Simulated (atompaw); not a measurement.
# Cutoff test, Ti, PAW (atompaw)

titanium, PAW, made with atompaw 4.2.0.5 (PBEsol, scalar-relativistic). Core [Ne], reference 3s2 3p6 3d2.5 4s1.5 4p0. Waves: 3s (bound): rc 1.40 bohr; 4s (bound): rc 2.70 bohr; 3p (bound): rc 1.20 bohr; 4p (bound, empty): rc 2.70 bohr; 3d (bound): rc 2.70 bohr; 3d channel at 3.85 Ry: rc 2.70 bohr. Local part: troulliermartins scheme with l = 3 at 0 Ry, radius 2.40 bohr. Core correction: smooth core density matched at 1.80 bohr. Augmentation charge: besselshape compensation charge, radius 2.10 bohr; PAW radius 2.70 bohr; waves and projectors: custom polynom2 7 10 vanderbiltortho.

The pseudo-atom Hamiltonian at the reference potential is diagonalised in spherical Bessel functions j_l(qr) that vanish at 20 bohr, with q² up to the cutoff. All-electron valence levels (Ry): 3s -4.4508, 4s -0.2979, 3p -2.7171, 4p -0.0910, 3d -0.2133.

Problem. How do the lowest levels (Ry) of each channel move with the cutoff, and are there ghosts?

Solution.

```json
{"cutoff (Ry)": "8", "s #1": "-4.1162", "s #2": "-0.2974", "s #3": "0.0050", "p #1": "-0.0914", "p #2": "0.0451", "p #3": "0.1663", "d #1": "-0.1801", "d #2": "0.0544", "f #1": "0.1032", "Σ f·Δε (mRy)": "16506.1"}
{"cutoff (Ry)": "15", "s #1": "-4.4387", "s #2": "-0.2979", "s #3": "0.0050", "p #1": "-2.5068", "p #2": "-0.0909", "p #3": "0.0454", "d #1": "-0.2096", "d #2": "0.0527", "f #1": "0.1032", "Σ f·Δε (mRy)": "1293.7"}
{"cutoff (Ry)": "25", "s #1": "-4.4506", "s #2": "-0.2979", "s #3": "0.0050", "p #1": "-2.7068", "p #2": "-0.0910", "p #3": "0.0454", "d #1": "-0.2119", "d #2": "0.0526", "f #1": "0.1032", "Σ f·Δε (mRy)": "64.2"}
{"cutoff (Ry)": "35", "s #1": "-4.4507", "s #2": "-0.2979", "s #3": "0.0050", "p #1": "-2.7107", "p #2": "-0.0910", "p #3": "0.0454", "d #1": "-0.2127", "d #2": "0.0526", "f #1": "0.1032", "Σ f·Δε (mRy)": "38.9"}
{"cutoff (Ry)": "50", "s #1": "-4.4507", "s #2": "-0.2979", "s #3": "0.0050", "p #1": "-2.7131", "p #2": "-0.0910", "p #3": "0.0454", "d #1": "-0.2131", "d #2": "0.0526", "f #1": "0.1032", "Σ f·Δε (mRy)": "23.4"}
{"cutoff (Ry)": "70", "s #1": "-4.4508", "s #2": "-0.2979", "s #3": "0.0050", "p #1": "-2.7135", "p #2": "-0.0910", "p #3": "0.0454", "d #1": "-0.2132", "d #2": "0.0526", "f #1": "0.1032", "Σ f·Δε (mRy)": "20.6"}
{"cutoff (Ry)": "100", "s #1": "-4.4508", "s #2": "-0.2979", "s #3": "0.0050", "p #1": "-2.7144", "p #2": "-0.0910", "p #3": "0.0454", "d #1": "-0.2133", "d #2": "0.0526", "f #1": "0.1032", "Σ f·Δε (mRy)": "14.7"}
{"cutoff (Ry)": "140", "s #1": "-4.4508", "s #2": "-0.2979", "s #3": "0.0050", "p #1": "-2.7148", "p #2": "-0.0910", "p #3": "0.0454", "d #1": "-0.2133", "d #2": "0.0526", "f #1": "0.1032", "Σ f·Δε (mRy)": "12.3"}
{"cutoff (Ry)": "180", "s #1": "-4.4508", "s #2": "-0.2979", "s #3": "0.0050", "p #1": "-2.7150", "p #2": "-0.0910", "p #3": "0.0454", "d #1": "-0.2133", "d #2": "0.0526", "f #1": "0.1032", "Σ f·Δε (mRy)": "11.1"}
{"cutoff (Ry)": "260", "s #1": "-4.4508", "s #2": "-0.2979", "s #3": "0.0050", "p #1": "-2.7163", "p #2": "-0.0910", "p #3": "0.0454", "d #1": "-0.2133", "d #2": "0.0526", "f #1": "0.1032", "Σ f·Δε (mRy)": "3.3"}
{"cutoff (Ry)": "400", "s #1": "-4.4508", "s #2": "-0.2979", "s #3": "0.0050", "p #1": "-2.7169", "p #2": "-0.0910", "p #3": "0.0454", "d #1": "-0.2133", "d #2": "0.0526", "f #1": "0.1032", "Σ f·Δε (mRy)": "0.0"}
```

Result: no extra level below or beside the all-electron valence levels (s, p, d, f tested); 10 mRy is reached at 200 Ry and 1 mRy at over 300 Ry.

The atompaw run behind this took 7.9 s (wall time) on one thread (processor not recorded).
